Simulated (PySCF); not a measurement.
## Ra(II) with different ligands

Computed with PySCF 2.14.0, PBE0, def2-SVP on the ligands, density fitting, scalar-relativistic core potentials, no spin-orbit coupling, vacuum. The metal has CRENBL with ECP78. Each complex is relaxed within the symmetry of a template of the same shape. Distances are means of the shortest metal–ligand contacts, charges and spins Mulliken's; removal energies are rigid, with the ligand's formal charge and no counterpoise, so too large; for an anion taken off a cation in vacuum most of it is the attraction of opposite charges, and multiply charged cations can part far more cheaply with an electron moved from ligand to metal.

```json
{"complex": "[RaH3(NH3)]−", "point group": "C3v", "M–first ligand (Å)": "2.598", "charge on M (e)": "0.14", "HOMO–LUMO gap (eV)": "3.38", "removal of one first-named ligand (eV)": "3.41", "strongest infrared band, degenerate modes summed (cm⁻¹)": "–", "unstable modes (below −25 cm⁻¹)": "2 (soft)"}
{"complex": "[Ra(OH)3(NH3)]−", "point group": "C1", "M–first ligand (Å)": "2.499", "charge on M (e)": "0.61", "HOMO–LUMO gap (eV)": "3.99", "removal of one first-named ligand (eV)": "4.07", "strongest infrared band, degenerate modes summed (cm⁻¹)": "–", "unstable modes (below −25 cm⁻¹)": "not given"}
{"complex": "[RaCl3(NH3)]−", "point group": "C3v", "M–first ligand (Å)": "2.955", "charge on M (e)": "0.65", "HOMO–LUMO gap (eV)": "5.50", "removal of one first-named ligand (eV)": "3.51", "strongest infrared band, degenerate modes summed (cm⁻¹)": "1094", "unstable modes (below −25 cm⁻¹)": "0"}
{"complex": "[RaCl3(H2O)]−", "point group": "Cs", "M–first ligand (Å)": "2.955", "charge on M (e)": "0.75", "HOMO–LUMO gap (eV)": "5.82", "removal of one first-named ligand (eV)": "3.73", "strongest infrared band, degenerate modes summed (cm⁻¹)": "–", "unstable modes (below −25 cm⁻¹)": "1"}
{"complex": "[RaF3(NH3)]−", "point group": "C3v", "M–first ligand (Å)": "2.437", "charge on M (e)": "0.78", "HOMO–LUMO gap (eV)": "5.01", "removal of one first-named ligand (eV)": "4.33", "strongest infrared band, degenerate modes summed (cm⁻¹)": "365", "unstable modes (below −25 cm⁻¹)": "0"}
{"complex": "[RaH3(H2O)]−", "point group": "Cs", "M–first ligand (Å)": "2.585", "charge on M (e)": "0.34", "HOMO–LUMO gap (eV)": "3.68", "removal of one first-named ligand (eV)": "4.08", "strongest infrared band, degenerate modes summed (cm⁻¹)": "850", "unstable modes (below −25 cm⁻¹)": "0"}
```

Task: A further member has point group C1, M–first ligand (Å) 2.455, charge on M (e) 0.87, HOMO–LUMO gap (eV) 5.94, removal of one first-named ligand (eV) 4.78. Which complex is it?

Result: [RaF3(H2O)]−. Other answers can fit too; this one was computed.

Members with unstable modes aren't minima as they stand: saddle points kept by symmetry or, where the modes are soft, flat surfaces and noise. Moved off a saddle point of the template and relaxed again: [RaF3(H2O)]−. One start shape was tried for each, so a minimum needn't be the lowest isomer.

Run times: 26 timed runs behind this (inputs of 7 to 11 atoms) took 0.9 s to 6.2 min of wall time each (median 25 s), on 2 threads of various AMD EPYC, Arm Neoverse and Intel Xeon processors. The hosts were shared with other jobs.
